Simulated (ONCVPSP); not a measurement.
Plane-wave convergence, ONCV potential for La (Z = 57)

ONCVPSP 4.0.1 input, shortened (lines: element, Z, core and valence counts, functional; n l f; lmax; l rc ep ncon nbas qcut; lloc lpopt rc5 dvloc0; l nproj debl; icmod fcfact rcfact), PW91, scalar-relativistic:

```
  La 57.00   11    2  -109134      upf
    1    0    2.00
    2    0    2.00
    2    1    6.00
    3    0    2.00
    3    1    6.00
    3    2   10.00
    4    0    2.00
    4    1    6.00
    4    2   10.00
    5    0    2.00
    5    1    6.00
    5    2    1.00
    6    0    2.00
    3
    0    3.40    0.00    4    9    1.70
    1    3.70    0.32    3    7    2.10
    2    3.35    0.00    4    9    4.20
    3    3.25    0.09    4    7    3.50
    3    5    3.25    0.00
    0    3    2.30
    1    2    0.90
    2    2    2.50
    3    0    1.80
    3    5.75    1.25
```

In the p channel the program set the typed energies aside and used 0.050, 0.950 Ha. In the f channel the program set the typed energies aside and used -0.162 Ha.

Problem. For each optimised wave give the share of its norm inside rc, the residual kinetic energy above qcut (Ha) and the cutoffs (Ha) for errors of 10, 1, 0.1 and 0.01 mHa per electron.

Solution.

```csv
wave,norm inside rc,residual KE,10 mHa,1 mHa,0.1 mHa,0.01 mHa
6s,0.262,6.5e-04,0.7,1.5,3.4,10.4
s projector 2,0.174,3.7e-01,8.8,23.9,27.1,33.7
s projector 3,0.163,1.0e+00,17.5,33.1,41.2,58.2
p projector 1,0.345,1.4e-04,0.9,1.5,3.4,15.6
p projector 2,0.195,8.5e-03,2.4,12.7,21.8,45.8
5d,0.679,5.2e-07,4.0,5.5,6.7,7.7
d projector 2,0.236,2.7e-04,5.9,7.9,11.2,29.3
f projector 1,0.983,8.6e-02,16.2,19.9,27.1,43.8
```

The occupied waves need 5.5 Ha and 6.7 Ha for 1 and 0.1 mHa. The cutoffs count occupied waves only; projector 3 of the s channel, the hardest unoccupied one, needs 33 Ha at the loose tolerance. Note: ghosts flagged at negative energy: p at -28.8 eV, d at -17.8 eV (a further GHOST(-) flag falls on a real empty level of the atom); GHOST(+) flagged for s at 2.98 eV, p at 31.4 eV, d at 55.7 eV, s at 141.8 eV. A true bound ghost makes a file unfit for plane-wave use. 1 of 4 tests not solved or not reliable.

Cost: the ONCVPSP run behind this needed 6.8 s of wall time on one thread (processor not recorded).
